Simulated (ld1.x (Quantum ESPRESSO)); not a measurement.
# How hard is this uranium (U) TM potential?

```
Element                 : uranium
Generator               : ld1.x (Quantum ESPRESSO) 7.5
Type                    : norm-conserving Troullier–Martins (Kleinman–Bylander form)
Functional              : LDA (PZ)
Relativity              : scalar-relativistic
Frozen core             : [Xe] 4f14
Valence charge          : 24
Reference configuration : 5d10 5f3 6s2 6p6 6d0 7s0 7p0 (charge +3)
Partial waves           : 6s (bound): rc 1.85 bohr; 6p (bound): rc 2.30 bohr; 5f (bound): rc 1.45 bohr; 5d (bound): rc 1.55 bohr
Local potential         : the d channel
Core correction         : a·sin(br)/r model core inside 1.20 bohr
```

The pseudo-atom Hamiltonian at the reference potential is diagonalised in spherical Bessel functions j_l(qr) that vanish at 20 bohr, with q² up to the cutoff. All-electron valence levels (Ry): 6s -5.2035, 7s -1.6133, 6p -3.3615, 7p -1.1634, 5f -1.9080, 5d -8.9487, 6d -1.6503.

How do the lowest levels (Ry) of each channel move with the cutoff, and are there ghosts?

```json
{"cutoff (Ry)": "8", "s #1": "-5.2624", "s #2": "-2.3756", "s #3": "-1.0633", "p #1": "-3.3447", "p #2": "-1.1819", "p #3": "-0.6046", "p #4": "-0.3723", "f #1": "-0.8120", "f #2": "-0.4517", "d #1": "-2.8049", "d #2": "-0.8974", "d #3": "-0.4872", "Σ f·Δε (mRy)": "64944.3"}
{"cutoff (Ry)": "15", "s #1": "-5.6348", "s #2": "-5.0443", "s #3": "-1.5183", "p #1": "-3.3532", "p #2": "-1.2061", "p #3": "-0.6218", "p #4": "-0.3841", "f #1": "-0.9499", "f #2": "-0.4975", "d #1": "-4.4564", "d #2": "-1.1118", "d #3": "-0.5579", "Σ f·Δε (mRy)": "48164.8"}
{"cutoff (Ry)": "30", "s #1": "-13.7239", "s #2": "-5.1814", "s #3": "-1.6245", "p #1": "-3.4564", "p #2": "-3.3415", "p #3": "-1.1466", "p #4": "-0.5880", "f #1": "-1.2751", "f #2": "-0.5699", "d #1": "-7.3036", "d #2": "-1.4189", "d #3": "-0.6472", "Σ f·Δε (mRy)": "18513.7"}
{"cutoff (Ry)": "45", "s #1": "-16.3177", "s #2": "-5.2011", "s #3": "-1.6259", "p #1": "-6.2711", "p #2": "-3.3615", "p #3": "-1.1605", "p #4": "-0.5939", "f #1": "-1.5929", "f #2": "-0.6135", "d #1": "-8.5354", "d #2": "-1.5773", "d #3": "-0.6899", "Σ f·Δε (mRy)": "5082.4"}
{"cutoff (Ry)": "60", "s #1": "-16.7061", "s #2": "-5.2026", "s #3": "-1.6278", "p #1": "-6.9660", "p #2": "-3.3615", "p #3": "-1.1629", "p #4": "-0.5951", "f #1": "-1.7701", "f #2": "-0.6323", "d #1": "-8.8803", "d #2": "-1.6408", "d #3": "-0.7070", "Σ f·Δε (mRy)": "1099.6"}
{"cutoff (Ry)": "90", "s #1": "-16.7272", "s #2": "-5.2034", "s #3": "-1.6299", "p #1": "-7.1573", "p #2": "-3.3615", "p #3": "-1.1638", "p #4": "-0.5956", "f #1": "-1.8972", "f #2": "-0.6449", "d #1": "-8.9479", "d #2": "-1.6608", "d #3": "-0.7126", "Σ f·Δε (mRy)": "40.0"}
{"cutoff (Ry)": "140", "s #1": "-16.7300", "s #2": "-5.2035", "s #3": "-1.6300", "p #1": "-7.1598", "p #2": "-3.3615", "p #3": "-1.1638", "p #4": "-0.5956", "f #1": "-1.9079", "f #2": "-0.6460", "d #1": "-8.9485", "d #2": "-1.6613", "d #3": "-0.7127", "Σ f·Δε (mRy)": "1.6"}
{"cutoff (Ry)": "200", "s #1": "-16.7303", "s #2": "-5.2035", "s #3": "-1.6300", "p #1": "-7.1603", "p #2": "-3.3615", "p #3": "-1.1638", "p #4": "-0.5956", "f #1": "-1.9079", "f #2": "-0.6460", "d #1": "-8.9487", "d #2": "-1.6613", "d #3": "-0.7127", "Σ f·Δε (mRy)": "0.0"}
{"cutoff (Ry)": "400", "s #1": "-16.7303", "s #2": "-5.2035", "s #3": "-1.6300", "p #1": "-7.1603", "p #2": "-3.3615", "p #3": "-1.1638", "p #4": "-0.5956", "f #1": "-1.9079", "f #2": "-0.6460", "d #1": "-8.9487", "d #2": "-1.6613", "d #3": "-0.7127", "Σ f·Δε (mRy)": "0.0"}
```

Result: ghost states, extra bound levels that the all-electron valence spectrum of the same l lacks: s at -227.6 eV, p at -97.4 eV (a true bound ghost makes a file unfit for plane-wave use); 10 mRy is reached at 110 Ry and 1 mRy at 160 Ry.

7 of 9 tests not solved or not reliable.

Cost: the run behind this took 5 s on one thread (processor not recorded).
